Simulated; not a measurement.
Reactions of `C[SiH](F)I`.

Gas-phase electronic energies from the program, PBE0-D4/def2-TZVP geometries. CCSD(T)/CBS adds triple-zeta CCSD(T) − MP2 to the extrapolated MP2 energy (def2 sets, frozen cores). This one scheme is used for every species. No spin–orbit coupling; open shells (•) take unrestricted orbitals. def2 core potentials past Kr. For I outer-core shells are correlated without core-valence functions, which leaves a few kJ/mol of doubt a bond. One conformer a species, not always the lowest.

(1) Order these by ΔE at CCSD(T)/CBS, lowest first. (An estimate is asked.)
A. `C[SiH](F)I` → `FI` + `C[SiH]`
B. `C[SiH](F)I` → `[CH3]`• + `F[SiH]I`•
C. `C[SiH](F)I` + H₂O → `O[SiH](F)I` + CH₄
D. `C[SiH](F)I` → `FC[SiH2]I`
E. `C[SiH](F)I` + SiH₄ → `C[SiH]([SiH3])I` + H–F
F. `C[SiH](F)I` + `[OH]`• → `C[Si](F)I`• + H₂O
G. `C[SiH](F)I` + ethane → `CC[SiH](C)F` + HI
H. `C[SiH](F)I` + HCl → `C[SiH](Cl)I` + H–F

Largest T1 diagnostic: 0.013, for `F[SiH]I`•.

## Answers

(1) F (-1.23 eV), C (-1.08 eV), H (+0.38 eV), G (+1.00 eV), E (+1.37 eV), D (+2.73 eV), B (+4.24 eV), A (+6.49 eV).

Wall times of runs on species here (2 to 14 atoms): PBE0-D4/def2-TZVP relaxation (19 runs), 0.65 to 41 s each; PBE0-D4/def2-TZVP vibrational analysis (17 runs), 0.8 s to 1.8 min each. They ran on 2 to 4 threads of various AMD EPYC and Arm Neoverse processors (where recorded). Some hosts were shared, so the times are rough. The program was a development build.
